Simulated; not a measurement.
Reactions of F₃GeH₃Si (`[F][Ge]([F])([F])[SiH3]`).

Gas-phase electronic energies from the program, PBE0-D4/def2-TZVP geometries. CCSD(T)/CBS adds triple-zeta CCSD(T) − MP2 to the extrapolated MP2 energy (def2 sets, frozen cores). This one scheme is used for every species. DFT in def2-TZVPP. For Ga, Ge, Se outer-core shells are correlated without core-valence functions, which leaves a few kJ/mol of doubt a bond. Scalar relativity is left out up to krypton. Each species was taken in one conformer, which may not be the lowest.

```
                                                                                         reaction  r2SCAN-D4 (eV)  ωB97M-V (eV)  CCSD(T)/CBS(def2) (eV)
                                             `[F][Ge]([F])([F])[SiH3]` → `[F][Ge][F]` + `F[SiH3]`            0.13         -0.13                   -0.06
                                 `[F][Ge]([F])([F])[SiH3]` + H₂S → `[F][Ge]([F])([F])[SH]` + SiH₄           -0.20         -0.20                   -0.18
        `[F][Ge]([F])([F])[SiH3]` + `[BH2][AlH][OH]` → `[BH2][AlH][O][SiH3]` + `[F][GeH]([F])[F]`           -0.80         -0.84                   -0.84
            `[F][Ge]([F])([F])[SiH3]` + `CC(C)=[Se]` → `[CH3][Ge]([F])([F])[SiH3]` + `CC(F)=[Se]`            0.90          0.94                    1.02
`[F][Ge]([F])([F])[SiH3]` + `[OH][Ga]([Cl])[Cl]` → `[SiH3][O][Ga]([Cl])[Cl]` + `[F][GeH]([F])[F]`           -0.67         -0.73                   -0.74
                               `[F][Ge]([F])([F])[SiH3]` + HCl → `[F][Ge]([F])([SiH3])[Cl]` + H–F           -0.04         -0.05                   -0.09
                                                  `[F][Ge]([F])([F])[SiH3]` → `F[Si](F)(F)[GeH3]`           -2.32         -2.34                   -2.44
                                 `[F][Ge]([F])([F])[SiH3]` + NH₃ → `N[SiH3]` + `[F][GeH]([F])[F]`           -0.12         -0.18                   -0.15
                          `[F][Ge]([F])([F])[SiH3]` + `N=C=O` → `O=C=[N][Ge]([F])([F])[F]` + SiH₄           -0.04         -0.09                   -0.11
       `[F][Ge]([F])([F])[SiH3]` + `O=C1C[SiH]1O` → `O=C1C[SiH]1[SiH3]` + `[OH][Ge]([F])([F])[F]`            0.70          0.78                    0.70
```

Largest T1 diagnostic: 0.018, for `N=C=O`.

Wall times of runs on species here (2 to 11 atoms): PBE0-D4/def2-TZVPP single point (25 runs), 0.15 to 6 s each on 2 to 4 threads; B97M-V/def2-TZVPP single point (23 runs), 0.45 to 17 s each on 2 to 4 threads; PBE0-D4/def2-TZVP relaxation (25 runs), 0.6 to 78 s each on 2 to 4 threads, plus one NVIDIA H100 GPU for one of the runs; CCSD(T)/def2-TZVPP single point (25 runs), 0.25 s to 3.6 min each on 2 to 4 threads, plus one NVIDIA H100 GPU for 2 of the runs. They ran on various AMD EPYC, Arm Neoverse and Intel Xeon processors (where recorded). Some hosts and some GPUs were shared, and the program was a development build.
